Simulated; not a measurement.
Isomers of C2H7AlOSi, relaxed with PBE0-D4/def2-TZVP; electronic energies, one conformer each and not always the lowest. Functionals use def2-TZVPP; CBS adds triple-zeta CCSD(T) − MP2 to the MP2 limit of def2-TZVPP and def2-QZVPP.

Problem. Order them by energy at frozen-core CCSD(T)/CBS, lowest first. (Estimate.)
A. `[OH][Al]1[CH2][CH]1[SiH3]`
B. `O[SiH]1C[CH2][AlH]1`
C. `[CH2]1O[SiH2][CH2][AlH]1`
D. `[CH3][Al]1[CH2]O[SiH2]1`
E. `O/C=[C](\[AlH2])[SiH3]`
F. `[SiH3][Al]1[CH2]C[O]1`
G. `[CH2]1OC[SiH2][AlH]1`

Solution. C (0.0 kcal/mol), B (8.1 kcal/mol), F (9.4 kcal/mol), A (13.8 kcal/mol), D (18.2 kcal/mol), E (38.5 kcal/mol), G (50.2 kcal/mol).

Problem. How do MP2/CBS(def2), r2SCAN-D4, ωB97M-V, B3LYP place them (kcal/mol, against `[CH2]1O[SiH2][CH2][AlH]1`)? (An estimate is asked.)

Solution. The program gave:
```tsv
isomer	MP2/CBS(def2)	r2SCAN-D4	ωB97M-V	B3LYP
`[OH][Al]1[CH2][CH]1[SiH3]`	11.7	12.7	15.6	16.4
`O/C=[C](\[AlH2])[SiH3]`	40.4	37.7	39.2	35.3
`[CH3][Al]1[CH2]O[SiH2]1`	19.9	17.4	19.2	15.7
`[SiH3][Al]1[CH2]C[O]1`	11.5	8.4	11.4	7.2
`O[SiH]1C[CH2][AlH]1`	8.3	9.2	10.0	9.1
`[CH2]1OC[SiH2][AlH]1`	54.1	48.6	51.1	48.2
```

B3LYP here is the variant with VWN-RPA as its local correlation; programs differ in this.

Wall-clock times of runs on species here (12 atoms): PBE0-D4/def2-TZVPP single point (7 runs), 1.4 to 5.5 s each; PBE0-D4/def2-TZVP vibrational analysis (2 runs), 3.4 to 3.5 min each. They ran on 4 threads of various AMD EPYC, Arm Neoverse and Intel Xeon processors (where recorded). Some hosts were shared, and the program was a development build.
